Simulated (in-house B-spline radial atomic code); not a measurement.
**Removing one electron from U XIII (U12+)**

Closed shell [Xe] 4f14 5d10 6s2. Computed with a B-spline radial code for spherical atoms: Koopmans values of Dirac-Hartree-Fock plus a diagonal self-energy, in second order or with its direct term screened (direct RPA, with the hole-particle interaction, or full time-dependent Hartree-Fock), linearised in energy; no-pair Dirac-Coulomb Hamiltonian, finite nucleus. Shifts add to the Koopmans value (the ΔSCF shift is orbital relaxation alone); the final value takes TDHF screening with Breit and QED.

Command:
```bash
python run_mb.py task.json out
```
Settings (nuclear radius in fm, box in bohr, cutoff in hartree):
```
basis_form          2
Z                   92
core_configuration  [Xe] 4f14 5d10 6s2
rms_radius          5.8571
mass_number         238
speed_of_light      137.036
box_radius          6.469
lmax                7
intervals           59
virtual_cutoff      33856.0
```

Time taken, with all properties: 110 s on 1 thread of Arm Neoverse V1 (shared host).

Energies in eV:

| subshell | Koopmans | ΔSCF shift | second order | direct RPA | hole-particle | TDHF | Breit + QED | final |
| --- | --- | --- | --- | --- | --- | --- | --- | --- |
| 6s1/2 | 210.01 | -0.303 | ? | ? | ? | ? | ? | ? |

Q: What does the self-energy do to 6s1/2?

A: It shifts the removal energy by 3.148 eV in second order, 1.856 with direct RPA, 2.076 with the hole-particle term and 2.209 with TDHF screening (quasi-particle weight 0.986); Breit and QED add -0.355 eV. The final value is 211.87 eV, against 210 ± 3 eV (NIST, tabulated theory).
